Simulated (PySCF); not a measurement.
Order these species by their calculated properties.

All species are isolated and taken at one optimised geometry, non-relativistic unless stated; the electronic structure was computed with PySCF and density fitting.

The conformers computed, where there is a choice (atom-mapped SMILES and torsion angles):
- `[CH3:1][C:2]([CH3:3])[C:4]([NH2:5])=[O:6]`: C1–C2–C4–N5 -1°, H–N5–C4–C2 173°, H–N5–C4–C2 21°
- `[H]/[N:6]=[C:5]/[CH2:4][O:3][CH2:2][CH3:1]`: C1–C2–O3–C4 -177°, C2–O3–C4–C5 61°, O3–C4–C5–N6 177°
- `[CH2:1][CH2:2][SiH2:3][SiH2:4][SiH2:5][SiH3:6]`: C1–C2–Si3–Si4 -62°, C2–Si3–Si4–Si5 -9°, Si3–Si4–Si5–Si6 -171°
- `[CH3:1][O:2]/[C:3]=[C:4](/[CH3:5])[C:6]([F:7])=[C:8]([F:9])[F:10]`: C1–O2–C3–C4 25°, C3–C4–C6–F7 -7°
- `[CH3:1][CH:2][NH:3][C:4]([CH3:5])=[O:6]`: C1–C2–N3–C4 180°, C2–N3–C4–C5 180°
- `[NH2+:1][CH2:2][c:3]1[cH:4][cH:5][cH:6][cH:7][cH:8]1`: N1–C2–C3–C4 174°, H–N1–C2–C3 -26°, H–N1–C2–C3 177°

Problem. Rank by isotropic g value, highest first (unrestricted B3LYP/pcH-1, mean-field spin–orbit at GFN2-xTB geometries).
A. `C[C](C)C(N)=O` [radical]
B. `C#CC1=C(F)CC[CH]1` [radical]
C. `FC(F)=C(F)/C(=[C]\OC)C` [radical]
D. `C([CH2])[SiH2][SiH2][SiH2][SiH3]` [radical]
E. `[H]/N=[C]/COCC` [radical]
F. `C[CH]NC(C)=O` [radical]

Solution. A (2.00350), B (2.00326), F (2.00292), D (2.00253), C (2.00240), E (2.00141).

Problem. Rank by smallest rotational constant, lowest first (GFN2-xTB).
A. `N#Cc1cn([SiH3])cn1`
B. `[CH2]C[SiH2][SiH2][SiH2][SiH3]` [radical]
C. `C[C](C)C(N)=O` [radical]
D. `[NH2+]Cc1ccccc1` [radical]
E. `C(=[C]/OC)(/C(=C(F)F)F)C` [radical]

Solution. B (0.507 GHz), E (0.645 GHz), A (0.817 GHz), D (1.153 GHz), C (2.060 GHz).

Run times: 8 timed runs behind this (inputs of 13 to 19 atoms) took 38 s to 3.4 min of wall time each (median 55 s), on one thread of various Arm Neoverse and Intel Xeon processors. The hosts were shared with other jobs.
